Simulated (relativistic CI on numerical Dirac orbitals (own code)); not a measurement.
## Bk+: what numerical and physical settings do to a radial Dirac CI calculation

Reference input:

```
atom Bk  Z=97  charge=1  electrons=96
nucleus A=247  rms_radius_fm=5.8153
hamiltonian dirac-coulomb  breit=on  qed=on  c_scale=1
orbitals kli  potential=per-configuration
slater_scale 1
correlation none
mixing on
grid step=0.0125 r_max=161.8
scf mixing=0.4 start=green max_iterations=150 tolerance=2e-08 node_fill=0.05
configurations
  [Rn] 5f9 7s
end
```

Computed lowest total energy -32105.30538 Ha, first excitation 2539.5 cm⁻¹, 17 SCF steps. Runs with settings changed; * marks those that are bad on purpose (the QED terms keep the true α when c is scaled):

```csv
Changed,Outcome,Lowest level,ΔE (Ha),First excitation (cm⁻¹),SCF steps,Message
"end of the grid at 485.4 bohr, iteration limit 20, SCF mixing 0.1",not converged,,,,20,SCF of 1s2 2s2 2p6 3s2 3p6 3d10 4s2 4p6 4d10 4f14 5s2 5p6 5d10 5f9 6s2 6p6 7s did not converge
speed of light × 10,converged,5f9.7s 7H°_8,3000,51.0,12,
"nuclear radius 6.3969 fm, iteration limit 30",converged,5f9.7s 7H°_8,4.13,2537.8,17,
speed of light × 2,converged,5f9.7s 7H°_8,2420,1098.3,12,
end of the grid at 24.27 bohr *,converged,5f9.7s 7H°_8,2.7e-08,2539.5,16,
SCF tolerance 0.3 *,converged,5f9.7s 7H°_8,0.0464,2501.8,4,
```

With so few configurations and no correlation, terms lie too far apart (by 10 to 50 % near neutrality), their order can be wrong, and levels of other configurations are missing.
